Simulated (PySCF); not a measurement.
## Simulated absorption spectrum

Compound: CH7F2PSi2.
Atom-mapped SMILES: `[CH3:1][SiH2:2][Si:3]([F:4])([F:5])[PH2:6]` (hydrogens: H7, H8, H9 on C1; H10, H11 on Si2; H12, H13 on P6)

Theory: TDDFT wB97X-D/def2-SVPD, vertical, gas phase, core orbitals frozen in the response in PySCF 2.14.0, density-fitted response routines. Geometry: GFN2-xTB, one conformer, isolated molecule. Torsions of this conformer, `[CH3:1][SiH2:2][Si:3]([F:4])([F:5])[PH2:6]`: C1–Si2–Si3–F4 -160°, H–P6–Si3–Si2 47°, H–P6–Si3–Si2 -46°.

Broadening: Gaussians 0.4 eV wide at half height, area fixed by f = 4.319×10⁻⁹ ∫ε dν̃. The width is an assumption, not a result. The curve ends short of the highest state used, and states not computed would add to its high-energy end.

λ (nm), ε (L mol⁻¹ cm⁻¹) and a bar:
```
    166.9       5882 #####
    169.2       4390 ####
    171.5       3303 ###
    173.8       2552 ##
    176.1       1865 ##
    178.4       1308 #
    180.7       1397 #
    183.0       3137 ###
    185.2       7571 ######
    187.5      15685 #############
    189.8      25707 ######################
    192.1      33638 ############################
    194.4      35657 ##############################
    196.7      31071 ##########################
    199.0      22582 ###################
    201.3      13905 ############
    203.5       7634 ######
    205.8       3664 ###
    208.1       1688 #
    210.4        830 #
    212.7        470 
    215.0        294 
    217.3        184 
    219.5        111 
    221.8         60 
    224.1         30 
    226.4         13 
    228.7          5 
    231.0          2 
    233.3          1
```

Question: Locate the maxima and give the states behind the curve.

Answer: 194 nm (6.39 eV), ε about 36000, made up of S2 (100%) (ε in L mol⁻¹ cm⁻¹; maxima over ε = 5, shares over 10%). At its high-energy end, 7.43 eV, the curve is still rising (ε about 5900, from S4, S5 and S6). The states used: S1 5.92 eV (f 0.0055); S2 6.39 eV (f 0.531); S3 7.06 eV (f 0.010); S4 7.20 eV (f 0.024); S5 7.50 eV (f 0.060); S6 7.55 eV (f 0.020); S7 7.87 eV (f 0.200); S8 8.03 eV (f 0.021).

Question: Coming from long wavelengths, where does ε first pass 100 L mol⁻¹ cm⁻¹?

Answer: At about 220 nm (5.64 eV), 0.28 eV below S1.

Question: On this curve, what absorbance would a 10⁻⁵ mol/L sample give at 222 nm over a 1 cm path?

Answer: 222 nm is 5.585 eV, where ε is about 57 L mol⁻¹ cm⁻¹, so A = ε c l ≈ 0.00057 (Beer–Lambert, with the gas-phase spectrum and the assumed width).

Question: What would ε be at 6.39 eV, the highest of these maxima, with half the width (0.2 eV)?

Answer: About 71500 L mol⁻¹ cm⁻¹ against 35800, a factor of about 2.00; a lone state at its own centre would give exactly 2.

Time: 33 s of wall time; peak memory 0.82 GiB. Hardware: an Arm Neoverse V2 with one thread, shared host with 32 logical CPUs at a one-minute load of 19.
